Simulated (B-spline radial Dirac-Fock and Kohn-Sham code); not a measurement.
# X-ray scattering factor of Am³³⁺

System: Am³³⁺, configuration [Kr] 4d10 4f14 5s2.

Input of the calculation (task.json; shells as n, l, electrons):

```json
{"items": [{
  "Z": 95,
  "q": 33,
  "cfg": [[1, 0, 2], [2, 0, 2], [2, 1, 6], [3, 0, 2], [3, 1, 6], [3, 2, 10], [4, 0, 2], [4, 1, 6], [4, 2, 10], [4, 3, 14], [5, 0, 2]],
  "A": 243,
  "rrms": 5.9048,
  "do": ["scatter"],
  "s": [0.0, 0.1, 0.12, 0.15, 0.18, 0.22, 0.27, 0.34, 0.41, 0.51, 0.62, 0.76, 0.93, 1.14, 1.39, 1.71, 2.09, 2.56, 3.13, 3.84, 4.7, 5.76, 7.06],
  "pz": [0, 0.1, 0.14, 0.19, 0.27, 0.37, 0.51, 0.71, 0.98, 1.4, 1.9, 2.6, 3.6, 5.0, 7.0, 9.7, 13.0, 19.0, 26.0, 36.0, 49.0],
  "hv_scatter": [1000, 8047.8, 10000, 17479.3, 30000, 50000, 500000, 1000000]
}]}
```

Command: `python xray_run.py task.json out`

The computed values come from a radial atomic solver: Dirac-Fock densities. f₀ is the Fourier transform of the spherical electron density, S the Waller-Hartree incoherent function, and s = sin θ/λ.

```
s (Å⁻¹)      f₀       S
      0  62.000   0.000
    0.1  61.633   0.316
   0.12  61.472   0.453
   0.15  61.178   0.701
   0.18  60.822   0.998
   0.22  60.254   1.463
   0.27  59.402   2.144
   0.34  57.962   3.248
   0.41  56.272   4.481
   0.51  53.502   6.370
   0.62  50.115   8.517
   0.76  45.543  11.239
   0.93  39.999  14.456
   1.14  33.707  18.237
   1.39  27.511  22.345
   1.71  21.781  26.916
   2.09  17.555  31.624
   2.56  14.591  36.699
   3.13  12.247  41.620
   3.84   9.759  45.924
    4.7   7.354  49.449
   5.76   5.626  52.488
   7.06   4.625  55.026
```

f₀ starts at the number of electrons, 62, and has fallen to half at s ≈ 1.25 Å⁻¹. The sum of ⟨r²⟩ over the electrons is 5.010 bohr².
